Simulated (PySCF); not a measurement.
## Structure from NMR data

Molecular formula: C5H14OSi3. Simulated spectra:

¹H NMR (400 MHz, computed): δ 7.32 (m, 1H), 7.21 (m, 1H), 5.32 (d, 2H), 5.28 (s, 3H), 4.33 (m, 2H), 0.73 (m, 2H), 0.28 (m, 2H), -0.23 (m, 1H).

¹³C{¹H} NMR (computed): δ 157.9 (CH), 155.4 (CH), 3.0 (CH2, 2C), -7.2 (CH).

PySCF 2.14.0 with density-fitted response routines calculation with structure optimised with GFN2-xTB and GIAO PBE0/pcSseg-1 shieldings; a single conformation, fast rotation and ring inversion assumed for equivalent nuclei, no relativistic terms, gas phase.

Chemical shifts δ = σref − σ; TMS for ¹H, ¹³C, all at this level.

Which of these isomers gave the spectra?
A. [SiH3]O[SiH2]/C=C/[SiH2]C1CC1
B. C=C(C)/C(=C/[SiH3])[SiH2]O[SiH3]
C. [SiH3][C@@H]1CC[C@@H]2[SiH2]O[SiH2][C@H]12
D. C#C[SiH2][SiH2]O[Si](C)(C)C
E. OCCC1=C(C[SiH3])[SiH2][SiH2]1

Results:

A. 

The formula gives 2 degrees of unsaturation (1 ring in the answer). 4 carbon signals for 5 carbons: some carbons are equivalent by symmetry or fast rotation. Carbon types of the structure: 3 × CH, 2 × CH2, leaving 7 H on heteroatoms. δC 157.9, 155.4: alkene CH; as expected for a trigonal carbon in a double bond. δC 3.0, -7.2: three-membered-ring carbon; carbons of three-membered rings are unusually shielded. δH 7.32, 7.21: hydrogen on an alkene CH; olefinic region. δH 4.33: hydrogen on a silicon bonded to 2 C. δH 0.73, 0.28, -0.23: hydrogen on a three-membered-ring carbon; cyclopropane-type protons are shielded by the ring.

The others: C#C[SiH2][SiH2]O[Si](C)(C)C would give 3 carbon signals, not 4; [SiH3][C@@H]1CC[C@@H]2[SiH2]O[SiH2][C@H]12 would give 5 carbon signals, not 4; C=C(C)/C(=C/[SiH3])[SiH2]O[SiH3] would give 5 carbon signals, not 4; OCCC1=C(C[SiH3])[SiH2][SiH2]1 would give 5 carbon signals, not 4.

Shifts are as computed. Against solution values, carbons near 30 ppm lie about +3 ppm off and those near 130 ppm about +5 ppm. Of 1309 compounds with measured shifts, 239 miss one by over three times the rms of a fit or turn the order of signals round; such compounds aren't used in these exercises. Multiplicities follow the n + 1 count of equivalent neighbours, as no J values were calculated; m marks all less simple cases, F and P coupling included.

Timing: 5 timed runs behind this (PBE0/pcSseg-1 NMR shielding; inputs of 23 atoms) took 1.8 to 3.1 min of wall time each (median 2.3 min), on one thread of Arm Neoverse N1 or Intel Xeon at 2.5 GHz. The hosts were shared with other jobs.
